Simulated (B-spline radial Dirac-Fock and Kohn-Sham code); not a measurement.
## Pu⁷⁹⁺: scattering cross sections and density moments

System: Pu⁷⁹⁺ in the configuration [Ne] 3s2 3p3.

Input file task.json (cfg lists n, l and occupation; rrms is the nuclear radius in fm):

```json
{"items": [{
  "Z": 94,
  "q": 79,
  "cfg": [[1, 0, 2], [2, 0, 2], [2, 1, 6], [3, 0, 2], [3, 1, 3]],
  "A": 244,
  "rrms": 5.8948,
  "do": ["scatter"],
  "s": [0.0, 0.05, 0.07, 0.08, 0.1, 0.13, 0.16, 0.2, 0.25, 0.31, 0.39, 0.48, 0.6, 0.75, 0.93, 1.16, 1.44, 1.8, 2.24, 2.79, 3.47, 4.32, 5.38],
  "pz": [0, 0.1, 0.14, 0.18, 0.25, 0.33, 0.45, 0.61, 0.82, 1.1, 1.5, 2.0, 2.7, 3.7, 5.0, 6.8, 9.2, 12.0, 17.0, 23.0, 31.0],
  "hv_scatter": [1000, 5000, 8047.8, 17479.3, 30000, 50000, 500000, 1000000]
}]}
```

Run with: `python xray_run.py task.json out`

These are calculated numbers from a radial B-spline solver; the model is Dirac-Fock densities.

| Property | Result |
| --- | --- |
| Sum of ⟨r⟩ | 1.108 bohr |
| Sum of ⟨r²⟩ | 0.1308 bohr² |
| Sum of ⟨1/r⟩ | 538.14 per bohr |
| Langevin diamagnetic susceptibility | -0.104 × 10⁻⁶ cm³/mol |
| Lamb shielding (α²/3)Σ⟨1/r⟩ | 9552 ppm |

Coherent scattering is the Thomson cross section weighted by f₀², without anomalous dispersion; incoherent scattering is Klein-Nishina weighted by S. The Lamb formula is the non-relativistic shielding expression. Electron correlation is left out. A dash stands where the photon energy is too low for the approximation behind that column; near and below the binding energies the other columns are rough too.

| hν (keV) | coherent (b) | incoherent (b) | incoherent per electron (b) |
| --- | --- | --- | --- |
| 1 | 149.6 | – | – |
| 5 | 148.1 | – | – |
| 8.0478 | 145.7 | – | – |
| 17.4793 | 132.7 | – | – |
| 30 | 109.1 | – | – |
| 50 | 75.87 | – | – |
| 500 | 2.936 | 3.823 | 0.255 |
| 1000 | 0.8199 | 2.999 | 0.200 |
